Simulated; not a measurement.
The gradient vanishes at this geometry of [H8N3Si3]+ (point group Cs).

```xyz
14

N      0.7043    -1.4553     0.0544
Si     1.6557    -0.3726    -0.9834
N      1.1613     1.1162    -0.1501
Si    -0.5352     1.6608     0.0486
N     -1.4302     0.2302    -0.3008
Si    -1.0699    -1.3488     0.2882
H      1.2209    -2.1112     0.6402
H      3.0929    -0.6058    -0.7060
H      1.8869     1.6370     0.3422
H     -0.8170     2.7061    -0.9535
H     -0.6210     2.1591     1.4330
H     -2.2454     0.3279    -0.8934
H     -1.7201    -2.3748    -0.5490
H     -1.2835    -1.5688     1.7298
```
Charge +1, spin multiplicity 3.

Problem. A frequency calculation with B3LYP (VWN5)/def2-TZVP, unrestricted follows. What does it show?

Solution. Minimum. Vibrational wavenumbers (cm⁻¹): 105, 135, 169, 246, 283, 390 (the lowest ones). At this level the state lies 2.92 eV above the end found at multiplicity 1. At this point <S²> = 2.01.
